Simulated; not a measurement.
def2 core potentials replace the inner electrons of Sb. The geometry has C3v symmetry (within 0.05 Å) and had no frequency check at the DFT level, so a distortion to lower symmetry isn't ruled out.

## Ga7Sb7H20 nanodot (charge 0, multiplicity 1)

Method: the program with PBE0-D3(BJ)/def2-SVP // PBE-D3(BJ)/def2-SVP.

```yaml
HOMO: -6.71 eV
dipole_moment: 9.86 D
LUMO: -1.88 eV
HOMO–LUMO gap: 4.83 eV
vertical ionisation energy (Delta-SCF): 7.87 eV
total_energy: -15164.5946 Ha
```

Bonded distances (Å): Sb1–Ga2 2.654, Sb1–Ga3 2.654, Sb1–Ga7 2.752, Sb1–H15 1.722, Ga2–Sb4 2.654, Ga2–Sb11 2.728, Ga2–H16 1.580, Ga3–Sb5 2.654, Ga3–Sb12 2.728, Ga3–H17 1.580, Sb4–Ga6 2.654, Sb4–Ga9 2.752, Sb4–H18 1.722, Sb5–Ga6 2.654, Sb5–Ga10 2.752, Sb5–H19 1.722, Ga6–Sb14 2.728, Ga6–H20 1.580, Ga7–Sb8 2.688, Ga7–H21 1.580, Ga7–H22 1.580, Sb8–Ga9 2.688, Sb8–Ga10 2.688, Sb8–H23 1.721, Ga9–H24 1.580, Ga9–H25 1.580, Ga10–H26 1.580, Ga10–H27 1.580, Sb11–Ga13 2.675, Sb11–H28 1.719, Sb11–H29 1.719, Sb12–Ga13 2.675, Sb12–H30 1.719, Sb12–H31 1.719, Ga13–Sb14 2.674, Ga13–H32 1.575, Sb14–H33 1.719, Sb14–H34 1.719. Angles (°): Ga2–Sb1–Ga3 114.2, Ga2–Sb1–Ga7 111.1, Ga2–Sb1–H15 103.9, Ga3–Sb1–Ga7 111.1, Ga3–Sb1–H15 103.9, Ga7–Sb1–H15 112.4, Sb1–Ga2–Sb4 105.3, Sb1–Ga2–Sb11 106.7, Sb1–Ga2–H16 116.3, Sb4–Ga2–Sb11 106.6, Sb4–Ga2–H16 116.3, Sb11–Ga2–H16 104.9, Sb1–Ga3–Sb5 105.3, Sb1–Ga3–Sb12 106.7, Sb1–Ga3–H17 116.3, Sb5–Ga3–Sb12 106.6, Sb5–Ga3–H17 116.3, Sb12–Ga3–H17 104.9, Ga2–Sb4–Ga6 114.2, Ga2–Sb4–Ga9 111.1, Ga2–Sb4–H18 103.9, Ga6–Sb4–Ga9 111.1, Ga6–Sb4–H18 103.9, Ga9–Sb4–H18 112.4, Ga3–Sb5–Ga6 114.2, Ga3–Sb5–Ga10 111.1, Ga3–Sb5–H19 103.9, Ga6–Sb5–Ga10 111.1, Ga6–Sb5–H19 103.9, Ga10–Sb5–H19 112.4, Sb4–Ga6–Sb5 105.3, Sb4–Ga6–Sb14 106.6, Sb4–Ga6–H20 116.3, Sb5–Ga6–Sb14 106.6, Sb5–Ga6–H20 116.3, Sb14–Ga6–H20 104.9, Sb1–Ga7–Sb8 96.5, Sb1–Ga7–H21 103.8, Sb1–Ga7–H22 103.8, Sb8–Ga7–H21 111.3, Sb8–Ga7–H22 111.3, H21–Ga7–H22 125.3, Ga7–Sb8–Ga9 116.6, Ga7–Sb8–Ga10 116.6, Ga7–Sb8–H23 100.7, Ga9–Sb8–Ga10 116.6, Ga9–Sb8–H23 100.7, Ga10–Sb8–H23 100.7, Sb4–Ga9–Sb8 96.5, Sb4–Ga9–H24 103.8, Sb4–Ga9–H25 103.8, Sb8–Ga9–H24 111.3, Sb8–Ga9–H25 111.3, H24–Ga9–H25 125.3, Sb5–Ga10–Sb8 96.5, Sb5–Ga10–H26 103.8, Sb5–Ga10–H27 103.8, Sb8–Ga10–H26 111.3, Sb8–Ga10–H27 111.3, H26–Ga10–H27 125.3, Ga2–Sb11–Ga13 122.8, Ga2–Sb11–H28 112.0, Ga2–Sb11–H29 112.0, Ga13–Sb11–H28 105.1, Ga13–Sb11–H29 105.2, H28–Sb11–H29 96.2, Ga3–Sb12–Ga13 122.8, Ga3–Sb12–H30 112.0, Ga3–Sb12–H31 112.0, Ga13–Sb12–H30 105.1, Ga13–Sb12–H31 105.2, H30–Sb12–H31 96.2, Sb11–Ga13–Sb12 99.4, Sb11–Ga13–Sb14 99.4, Sb11–Ga13–H32 118.3, Sb12–Ga13–Sb14 99.4, Sb12–Ga13–H32 118.3, Sb14–Ga13–H32 118.3, Ga6–Sb14–Ga13 122.8, Ga6–Sb14–H33 112.0, Ga6–Sb14–H34 112.0, Ga13–Sb14–H33 105.1, Ga13–Sb14–H34 105.1, H33–Sb14–H34 96.2.
Charge 0, spin multiplicity 1.
